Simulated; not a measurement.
Reactions of CH5ClGaNS, SMILES `C[NH][Ga]([SH])[Cl]`.

Program: an electronic-structure code. Geometries: PBE0-D4/def2-TZVP. ΔE: electronic, gas phase. CBS: MP2 limit from def2 TZ/QZ plus the TZ coupled-cluster correction, frozen cores. This one scheme is used for every species. Functionals use def2-TZVPP. For Ga outer-core shells are correlated without core-valence functions, which leaves a few kJ/mol of doubt a bond. Scalar relativity is left out up to krypton. One conformer a species, not always the lowest.

```csv
reaction,CCSD(T)/CBS(def2) (eV)
`C[NH][Ga]([SH])[Cl]` + `O[Si]S` → `CS[Si]O` + `[NH2][Ga]([SH])[Cl]`,-0.43
`C[NH][Ga]([SH])[Cl]` + `O[Si](F)(F)F` → `[OH][Ga]([SH])[Cl]` + `CN[Si](F)(F)F`,0.26
`C[NH][Ga]([SH])[Cl]` + `FC1=CB1` → `[F][Ga]([SH])[Cl]` + `CNC1=CB1`,-1.24
`C[NH][Ga]([SH])[Cl]` + `CC=C=N` → `[SH][GaH][Cl]` + `CNCC=C=N`,?
`C[NH][Ga]([SH])[Cl]` + `CCCC(C)C` → `CCC(C)C(C)C` + `[NH2][Ga]([SH])[Cl]`,-0.43
```

(1) Fill in the missing values. (Estimate.)

Largest T1 diagnostic: 0.015, for `O[Si]S`.

Answers

(1) Computed: `C[NH][Ga]([SH])[Cl]` + `CC=C=N` → `[SH][GaH][Cl]` + `CNCC=C=N`: +1.05 eV.

Wall-clock times of runs on species here: PBE0-D4/def2-TZVP vibrational analysis (10 runs), 20 s to 6.8 min each. They ran on 2 to 4 threads of various AMD EPYC, Arm Neoverse and Intel Xeon processors (where recorded). Some shared hosts; development build.
